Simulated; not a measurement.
Consider the formal exchange of groups at a C–C bond: `CCBO` + `CCC(C)Cl` → `CC(C)C(C)Cl` + `CBO`.

Calculated with an electronic-structure code (gas phase, PBE0-D4/def2-TZVP geometries, no zero-point term in ΔE). CBS: MP2 limit from def2 TZ/QZ plus the TZ coupled-cluster correction, frozen cores. Functionals use def2-TZVPP. B3LYP here is the variant with VWN-RPA as its local correlation; programs differ in this. One conformer a species, not always the lowest.

Q: Is it downhill or uphill in electronic energy at CCSD(T)/CBS, and by how much? (An estimate is asked.)

A: Computed: Downhill: ΔE = -3.9 kcal/mol.

Q: What do these levels give: LDA (SPW92), BLYP-D4, B97M-V, PBE0, B3LYP, BHLYP, MP2/def2-SVP, CCSD(T)/def2-SVP, HF/def2-TZVPP, SCS-MP2/def2-QZVPP, MP2/CBS(def2), CCSD/CBS(def2)? (An estimate is asked.)

A: the program gave: LDA (SPW92) -4.5, BLYP-D4 -3.2, B97M-V -4.1, PBE0 -2.4, B3LYP -1.7, BHLYP -2.1, MP2/def2-SVP -4.6, CCSD(T)/def2-SVP -4.0, HF/def2-TZVPP -1.2, SCS-MP2/def2-QZVPP -3.8, MP2/CBS(def2) -4.6, CCSD/CBS(def2) -3.5 kcal/mol.

Largest T1 diagnostic among the species: 0.012.

In def2-TZVPP, CCSD(T) changes the Hartree–Fock value by −2.8 kcal/mol (the triples alone add −0.5 kcal/mol) and MP2 changes it by −3.5 kcal/mol. From BLYP to BHLYP (50 % exact exchange), in def2-TZVPP and without D4, ΔE moves by −0.8 kcal/mol.

Wall times of runs on species here (8 to 17 atoms): BLYP-D4/def2-TZVPP single point (4 runs), 1 to 4.3 s each on 2 to 4 threads, plus one NVIDIA H100 GPU for one of the runs; PBE0-D4/def2-TZVP vibrational analysis (3 runs), 39 s to 4 min each on 2 to 4 threads. They ran on AMD EPYC 7R13 or Arm Neoverse V2 (where recorded). Some hosts and some GPUs were shared, and the program was a development build.
